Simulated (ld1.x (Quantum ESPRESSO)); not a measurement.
# PBE PAW dataset for Po, scalar-relativistic all-electron reference.

polonium, PAW, made with ld1.x (Quantum ESPRESSO) 7.5 (PBE, scalar-relativistic). Core [Kr] 4d10 4f14, reference 5s2 5p6 5d10 6s2 6p2.5 (charge +1.5). Waves: 5s (bound): rcut 1.05, rcutus 1.25 bohr; 6s (bound): rcut 1.05, rcutus 1.25 bohr; 5p (bound): rcut 1.20, rcutus 1.30 bohr; 6p (bound): rcut 1.20, rcutus 1.30 bohr; 5d (bound): rcut 1.60, rcutus 1.75 bohr; 5d channel at -1.15 Ry: rcut 1.60, rcutus 1.75 bohr. Local part: all-electron potential smoothed inside 0.95 bohr (lloc = -1). Core correction: Bessel-smoothed model core inside 0.75 bohr. Augmentation charge: PSQ, inside the norm-conserving radii.

**Question.** Is a potential produced?

**Answer.** No. ld1.x (Quantum ESPRESSO) 7.5 stopped with "new_paw_hamiltonian: negative rho": the spherical valence density built from the smooth waves and the augmentation charge turned negative at some radius.

The run behind this lasted 0.65 s of wall time on one thread (processor not recorded).
